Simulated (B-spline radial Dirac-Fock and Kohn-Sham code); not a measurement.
Cm⁷³⁺: scattering cross sections and density moments

System: the Cm⁷³⁺ ion, [Ar] 3d5.

Input of the calculation (task.json; shells as n, l, electrons):

```json
{"items": [{
  "Z": 96,
  "q": 73,
  "cfg": [[1, 0, 2], [2, 0, 2], [2, 1, 6], [3, 0, 2], [3, 1, 6], [3, 2, 5]],
  "A": 247,
  "rrms": 5.8153,
  "do": ["scatter"],
  "s": [0.0, 0.07, 0.08, 0.1, 0.11, 0.13, 0.16, 0.18, 0.22, 0.26, 0.3, 0.36, 0.42, 0.5, 0.59, 0.7, 0.82, 0.97, 1.14, 1.35, 1.59, 1.88, 2.22],
  "pz": [0, 0.1, 0.2, 0.3, 0.4, 0.5, 0.6, 0.8, 1.0, 1.2, 1.4, 1.6, 1.8, 2.0, 2.5, 3.0, 4.0, 5.0, 7.0, 10.0, 15.0, 20.0, 30.0, 40.0, 60.0, 100.0],
  "hv_scatter": [2000, 5000, 8047.8, 30000, 50000, 100000, 200000, 1000000]
}]}
```

Run with: `python xray_run.py task.json out`

Level of theory: relativistic Hartree-Fock (Dirac-Fock) wave functions, averaged over the configuration; an atomic code on a B-spline grid.

| Quantity | Value |
| --- | --- |
| Sum of ⟨r⟩ | 2.119 bohr |
| Sum of ⟨r²⟩ | 0.2817 bohr² |
| Sum of ⟨1/r⟩ | 636.58 per bohr |
| Langevin diamagnetic susceptibility | -0.223 × 10⁻⁶ cm³/mol |
| Lamb shielding (α²/3)Σ⟨1/r⟩ | 11300 ppm |

Coherent scattering is the Thomson cross section weighted by f₀², without anomalous dispersion; incoherent scattering is Klein-Nishina weighted by S. The Lamb formula is the non-relativistic shielding expression. Electron correlation is left out. A dash stands where the photon energy is too low for the impulse approximation behind that column.

| hν (keV) | coherent (b) | incoherent (b) | incoherent per electron (b) |
| --- | --- | --- | --- |
| 2 | 351.1 | – | – |
| 5 | 346.8 | – | – |
| 8.0478 | 339.0 | – | – |
| 30 | 226.2 | – | – |
| 50 | 138.1 | – | – |
| 100 | 56.71 | 6.364 | 0.277 |
| 200 | 19.36 | 7.065 | 0.307 |
| 1000 | 1.093 | 4.655 | 0.202 |

Incoherent scattering overtakes coherent scattering between 200 and 1000 keV.
